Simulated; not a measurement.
Species: Pd10+. Configuration: [Ar] 3d10 4s1 4p6 4d1 (not the ground configuration).

All-electron calculation, scalar-relativistic Kohn-Sham, r2SCAN, spin-polarised, spherical densities, finite nucleus; open shells are filled with parallel spins first (spin-orbit coupling, left out, can overturn this in heavy ions); meta-GGA in the generalised Kohn-Sham scheme; Fermi nuclear charge, rms radius 4.5318 fm. Program: a radial shooting solver on a logarithmic mesh with Libxc functionals.

Energy parts (hartree):
total: -5014.19981
kinetic: 5202.49497
electron-nucleus: -11845.21616
Hartree: 1765.83983
exchange-correlation: -137.31844

Orbitals (lengths in bohr, moments of r in powers of bohr):
orbital  occ.  eigenvalue (hartree)      <r>  <1/r>
1s up       1             -897.4422  0.03186  48.23
1s down     1             -897.4303  0.03186  48.23
2s up       1             -138.0310   0.1382  10.96
2s down     1             -138.0067   0.1382  10.96
2p up       3             -124.4423   0.1206  10.58
2p down     3             -124.4210   0.1206  10.58
3s up       1             -31.13329   0.3773  3.852
3s down     1             -31.11408   0.3773  3.851
3p up       3             -26.62756   0.3767  3.666
3p down     3             -26.60472   0.3765  3.665
3d up       5             -19.51195   0.3551  3.436
3d down     5             -19.48098   0.3548  3.438
4s up       1             -10.00681   0.8829  1.564
4s down     0              -9.84832   0.8850  1.560
4p up       3              -8.57925   0.9323  1.456
4p down     3              -8.42768   0.9352  1.451
4d up       1              -6.39051    1.029  1.277
4d down     0              -6.24881    1.033  1.272

The highest occupied level is 4d up at -173.89 eV. The configuration is held as typed, so some empty levels lie below it. The electron density at the nucleus is 1.357e+05 e/bohr^3 (large components only). The spin density at the nucleus is 269.8 e/bohr^3 (1s 2.1, 2s 0.0, 3s 1.4, 4s 266.3). The density falls to 0.001 e/bohr^3 at r = 2.20 bohr.

Run time: the calculation behind this took 0.17 s of wall time on one thread (processor not recorded).
